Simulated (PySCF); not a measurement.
How the electrostatic solvation energy scales with the dielectric constant

System: C4H8OSi (SMILES C=C[SiH](O)C=C), singlet, geometry from GFN2-xTB. Level: PBE0/6-31G (PySCF). Sums are taken with unrounded values, so a last digit can differ.

IEF-PCM at a fixed geometry gives E(solvent) - E(gas) = -7.30 kcal/mol in water (ε = 78.3553). Other solvents: dimethylsulfoxide (ε = 46.826), tetrahydrofuran (ε = 7.4257), chloroform (ε = 4.7113).

Estimate the other solvents by scaling with f(ε) = (ε - 1)/(2ε + 1) (Onsager, for a dipole).

f = 0.4905 for water; each estimate is -7.30 × f(ε)/0.4905.
| solvent | f(ε) | estimate (kcal/mol) | IEF-PCM run (kcal/mol) |
|---|---|---|---|
| dimethylsulfoxide | 0.4842 | -7.21 | -7.19 |
| tetrahydrofuran | 0.4054 | -6.04 | -5.85 |
| chloroform | 0.3561 | -5.30 | -5.06 |
The scaling leaves out higher multipoles, the cavity's shape and the solute's polarisation. Cavity and dispersion terms are in neither column.
